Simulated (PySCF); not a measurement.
A side-by-side comparison of computed properties.

First species: C₅H₁₅NSSi.
Geometry (GFN2-xTB, Å), atoms numbered from 1 in this order:
```xyz
23
C5H15NSSi angstrom
C      3.5003   -0.2406   -1.2072
S      1.7448   -0.6743   -1.3684
Si     0.9899    0.3062    0.3872
C     -0.8533   -0.1401    0.5711
C     -1.4806    0.8206    1.5768
C     -0.9975   -1.5758    1.0787
C     -1.5894   -0.0153   -0.7697
N     -1.3706    1.2970   -1.3627
H      3.9036   -0.6915   -0.3066
H      4.0058   -0.6362   -2.0812
H      3.6063    0.8385   -1.1699
H      1.2426    1.7390    0.2334
H      1.7627   -0.1996    1.5260
H     -1.4835    1.8282    1.1719
H     -0.9269    0.8194    2.5132
H     -2.5099    0.5327    1.7876
H     -0.5287   -2.2807    0.3942
H     -2.0509   -1.8406    1.1690
H     -0.5360   -1.6851    2.0579
H     -1.2663   -0.8366   -1.4302
H     -2.6641   -0.1298   -0.5932
H     -0.4535    1.3245   -1.7984
H     -2.0497    1.4671   -2.0964
```

Second species: C₄H₈F₃NSi.
Atom-mapped SMILES: `[NH2:1][CH2:2][C@@H:3]1[SiH2:4][C@@:5]1([F:6])[CH:7]([F:8])[F:9]` (hydrogens: H10, H11 on N1; H12, H13 on C2; H14 on C3; H15, H16 on Si4; H17 on C7)

Structure used (GFN2-xTB), in Å, numbered top down from 1:
```xyz
17
C4H8F3NSi angstrom
N      2.5899    0.1228    0.3758
C      1.4703   -0.2532   -0.4767
C      0.2771    0.6147   -0.1353
Si    -0.4135    0.5871    1.6282
C     -1.0995   -0.0581   -0.0362
F     -1.1011   -1.4157   -0.3027
C     -2.2579    0.5674   -0.7715
F     -3.3770    0.5983    0.0059
F     -2.0152    1.8615   -1.0885
H      2.8675    1.0804    0.1858
H      3.3900   -0.4733    0.1935
H      1.6929   -0.1685   -1.5543
H      1.2384   -1.2994   -0.2646
H      0.2635    1.5475   -0.6892
H      0.0529   -0.4607    2.5064
H     -1.0700    1.7859    2.1084
H     -2.5151    0.0246   -1.6949
```

Levels: PBE0/pcSseg-1 for dipole moment, HOMO energy, LUMO energy and HOMO–LUMO gap; GFN2-xTB for rotational constant A and rotational constant C. Geometries: GFN2-xTB. All species are isolated and taken at one optimised geometry, non-relativistic unless stated. Electronic properties by PySCF.

The conformers computed, where there is a choice (atom-mapped SMILES and torsion angles):
- `[CH3:1][S:2][SiH2:3][C:4]([CH3:5])([CH3:6])[CH2:7][NH2:8]`: C1–S2–Si3–C4 -174°, S2–Si3–C4–C5 -165°, Si3–C4–C7–N8 -53°, H–N8–C7–C4 78°, H–N8–C7–C4 -164°
- `[NH2:1][CH2:2][C@@H:3]1[SiH2:4][C@@:5]1([F:6])[CH:7]([F:8])[F:9]`: N1–C2–C3–Si4 -59°, Si4–C5–C7–F8 -58°, H–N1–C2–C3 -64°, H–N1–C2–C3 178°

| property | column X | column Y |
| --- | --- | --- |
| dipole moment | 2.79 D | 0.33 D |
| HOMO energy | -7.06 eV | -6.69 eV |
| LUMO energy | -0.02 eV | 0.40 eV |
| HOMO–LUMO gap | 7.04 eV | 7.09 eV |
| rotational constant A | 2.227 GHz | 2.162 GHz |
| rotational constant C | 0.830 GHz | 0.785 GHz |

Question: Which column belongs to which species?

Answer: Column X is the second species and column Y the first. The first has 23 atoms and 82 electrons, the second 17 and 80.

Question: How does each property change from the first species to the second?

Answer: dipole moment +2.46 D; HOMO energy -0.37 eV; LUMO energy -0.42 eV; HOMO–LUMO gap -0.05 eV; rotational constant A +0.065 GHz; rotational constant C +0.045 GHz.

On the first: In atomic units the dipole is 0.13 e·bohr (1 au = 2.5417 D).

On the second: A dipole of 2.79 D is allowed in C1, and pure rotational transitions are dipole-allowed. The dipole equals about 9.3 × 10⁻³⁰ C·m (1 D = 3.33564 × 10⁻³⁰ C·m).

Of two timed runs behind this (PBE0/pcSseg-1 NMR shielding; inputs of 17 to 23 atoms), the shorter needed 65 s of wall time and the longer 2.1 min, on one thread of Arm Neoverse N1 or Intel Xeon at 2.5 GHz. The hosts were shared with other jobs.
